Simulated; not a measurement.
Reaction (redistribution): `[BH2][GeH2][O][SiH2]F` + `C[SiH2]C=O` → `O=C[SiH2][SiH2]F` + `[BH2][GeH2][O]C`

Program: an electronic-structure code. Geometries: PBE0-D4/def2-TZVP. ΔE: electronic, gas phase. CCSD(T)/CBS is the MP2 limit (def2-TZVPP, def2-QZVPP) plus CCSD(T) − MP2 in def2-TZVPP, frozen cores. DFT in def2-TZVPP. B3LYP here is the variant with VWN-RPA as its local correlation; programs differ in this. For Ge outer-core shells are correlated without core-valence functions, which leaves a few kJ/mol of doubt a bond. Scalar relativity is left out up to krypton. One conformer a species, not always the lowest.

Question: Is it downhill or uphill in electronic energy at CCSD(T)/CBS, and by how much? (Best estimate.)

Answer: the program gave: Uphill: ΔE = +2.44 eV.

Question: What do these levels give: B3LYP-D4, PBE, B3LYP, MP2/def2-TZVPP, HF/def2-QZVPP, MP2/def2-QZVPP? (Estimate.)

Answer: Computed: B3LYP-D4 2.34, PBE 2.13, B3LYP 2.35, MP2/def2-TZVPP 2.56, HF/def2-QZVPP 2.61, MP2/def2-QZVPP 2.58 eV.

Largest T1 diagnostic among the species: 0.015.

From PBE to PBE0 (25 % exact exchange), in def2-TZVPP and without D4, ΔE moves by +0.13 eV.

Wall times of runs on species here (10 to 11 atoms): PBE0-D4/def2-TZVPP single point (4 runs), 2.8 to 6.5 s each; CCSD(T)/def2-TZVPP single point (4 runs), 1.8 to 6.8 min each. They ran on 2 to 4 threads of Arm Neoverse V1 or Arm Neoverse V2. The hosts were shared with other jobs. The program was a development build.
